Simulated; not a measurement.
Basis sets compared for Cu(NCMe)(OMe) (C₃H₆CuNO). Charge 0, multiplicity 1. Geometry r2SCAN-D4/def2-SVP. The program on 4 threads of Arm Neoverse V2 on a shared host; times are rough, and most runs start from earlier orbitals.

```
atom    x (Å)    y (Å)    z (Å)
 Cu1  -0.1637  -0.3681  -0.8520
  N2   0.7848  -0.1242   0.6390
  C3   1.3929   0.0492   1.6202
  C4   2.1453   0.2621   2.8367
  H5   3.0241  -0.4010   2.8597
  H6   1.5205   0.0462   3.7175
  H7   2.4919   1.3057   2.8982
  O8  -1.0328  -0.6652  -2.3587
  C9  -2.2533  -0.1432  -2.7392
 H10  -3.0961  -0.4065  -2.0562
 H11  -2.5467  -0.5249  -3.7428
 H12  -2.2668   0.9700  -2.8223
```

The 6-31G sets use Cartesian d functions.

Binding counts from free atoms (Cu doublet, N quartet, C triplet, H doublet, O triplet) in the same basis, without a counterpoise term.

```csv
level,functions,energy (Eh),HOMO (eV),LUMO (eV),binding per atom (eV),wall time
HF/STO-3G,49,-1863.4607,-2.66,4.78,–,0.6 s
HF/6-31G,86,-1884.9363,-8.04,2.77,2.68,0.55 s
PBE-D4/def2-SVP,131,-1887.4708,-3.82,-1.47,4.24,1.3 s
PBE0-D4/def2-SVP,131,-1887.4768,-5.02,-0.65,4.08,1.8 s
```

Estimate the rows for PBE-D4/def2-TZVP (with forces), PBE0-D4/def2-TZVP.


```csv
level,functions,energy (Eh),HOMO (eV),LUMO (eV),binding per atom (eV),wall time
PBE-D4/def2-TZVP (with forces),236,-1888.0080,-4.16,-1.69,4.16,2.9 s
PBE0-D4/def2-TZVP,236,-1888.0012,-5.34,-0.81,4.02,4.1 s
```
